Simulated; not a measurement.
Values are calculated unless marked as measured or tabulated.
Ionisation ladder of lead, from Pb to Pb8+. Each ion is in the ground configuration listed by NIST, and IE = E(next ion) - E(this ion). Code: a radial shooting solver on a logarithmic mesh with Libxc functionals. Model: scalar-relativistic Kohn-Sham, BLYP, spin-polarised, spherical densities, finite nucleus; open shells are filled with parallel spins first (spin-orbit coupling, left out, can overturn this in heavy ions); Fermi nuclear charge, rms radius 5.5012 fm.

| species | configuration | IE, Delta-SCF (eV) | <r> HOMO (bohr) | IE, NIST (eV) | kind | error (eV) |
|---|---|---|---|---|---|---|
| Pb | [Hg] 6p2 | 6.822 | 3.34 | 7.417 | exp. | -0.594 |
| Pb+ | [Hg] 6p1 | 13.634 | 3.01 | 15.032 | exp. | -1.398 |
| Pb2+ | [Hg] | 32.236 | 2.18 | 31.937 | exp. | +0.299 |
| Pb3+ | [Xe] 4f14 5d10 6s1 | 43.054 | 2.10 | 42.333 | exp. | +0.722 |
| Pb4+ | [Xe] 4f14 5d10 | 69.395 | 1.26 | 68.8 | semi-emp. | +0.595 |
| Pb5+ | [Xe] 4f14 5d9 | 85.746 | 1.23 | 83 | theory | +2.846 |
| Pb6+ | [Xe] 4f14 5d8 | 102.77 | 1.20 | 100 | theory | +2.7 |
| Pb7+ | [Xe] 4f14 5d7 | 120.41 | 1.17 | 120 | theory | +0.4 |
| Pb8+ | [Xe] 4f14 5d6 | 138.63 | 1.15 | 138 | theory | +0.6 |

Reference values: NIST Atomic Spectra Database (exp. = measured, semi-emp. = semi-empirical, theory = theoretical value adopted there). Errors are taken from the NIST values before rounding. The ionisation energy per charge of the ion left behind rises most, in proportion, at Pb2+ ([Hg]), from 6.817 to 10.745 eV. Against the entries that are not theoretical the mean signed error is -2.8 % and the largest -9.3 %. Open shells are spherical and high-spin; term and fine-structure splittings are not resolved. Spin-orbit splitting is averaged out at the scalar-relativistic level.

Timing: 10 timed runs behind this needed 0.24 to 3.5 s of wall time each (median 0.34 s), on one thread (processor not recorded).
